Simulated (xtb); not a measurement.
The xtb input:
```
$ xtb mol.xyz --gfn 2 --uhf 1 --opt vtight --json

# file mol.xyz
5

C     -0.85064160     0.10103949    -0.01216055
C      0.42733529     0.37108020     0.04130958
Cl    -1.52337560    -1.52686529    -0.00280094
H      1.17803085    -0.42745087    -0.00243349
H      0.74152577     1.38762343     0.01477276
```

Estimate the dipole moment that GFN2-xTB run with xtb returns for this input.

0.97 D

What total energy at the end of the optimisation does GFN2-xTB give?

-9.7266 Eh
